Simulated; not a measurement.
Task: Rf+, 103 electrons, occupied as [Rn] 5f14 6d1 7s2. Calculated with a radial shooting solver on a logarithmic mesh with Libxc functionals: scalar-relativistic Kohn-Sham, exchange-only B88, spin-polarised, spherical densities, finite nucleus; open shells are filled with parallel spins first (spin-orbit coupling, left out, can overturn this in heavy ions); Fermi nuclear charge, rms radius 5.95 fm (estimated from 0.836 A^(1/3) + 0.57 fm). Some entries of the table are withheld. Estimate them.

orbital  occ.  eigenvalue (hartree)  <r^2> (bohr^2)
1s down     1             -5794.056       0.0001811
1s up       1             -5794.056       0.0001811
2s up       1             -1138.825        0.002660
2s down     1             -1138.825        0.002660
2p up       3             -897.4913        0.002576
2p down     3             -897.4908        0.002576
3s up       1             -298.6162         0.01713
3s down     1             -298.6162         0.01713
3p up       3             -233.3975         0.01949
3p down     3             -233.3975         0.01949
3d up       5             -187.3132         0.01645
3d down     5             -187.3129         0.01645
4s up       1             -81.55358         0.07717
4s down     1             -81.55324         0.07717
4p up       3             -60.36982         0.09386
4p down     3             -60.36950         0.09386
4d up       5             -42.80644          0.1013
4d down     5             -42.80606          0.1013
4f up       7             -25.50957         0.09406
4f down     7             -25.50926         0.09406
5s up       1             -19.50941          0.3083
5s down     1             -19.50865          0.3083
5p up       3             -12.62665          0.4036
5p down     3             -12.62612          0.4036
5d up       5              -6.48950          0.5374
5d down     5              -6.48898          0.5373
6s up       1              -3.10419           1.457
6s down     1              -3.09694           1.451
6p up       3                   (1)           2.398
6p down     3                   (2)           2.378
5f up       7              -0.90689             (3)
5f down     7              -0.90277             (4)
7s up       1              -0.44268           10.39
7s down     1              -0.41654           10.72
6d up       1                   (5)           7.254
6d down     0                   (6)           7.475

Result: 
(1) 6p up eigenvalue (hartree): -1.49945
(2) 6p down eigenvalue (hartree): -1.48307
(3) 5f up <r^2> (bohr^2): 1.073
(4) 5f down <r^2> (bohr^2): 1.062
(5) 6d up eigenvalue (hartree): -0.32519
(6) 6d down eigenvalue (hartree): -0.29856

The run behind this took 0.47 s (wall time) on one thread (processor not recorded).
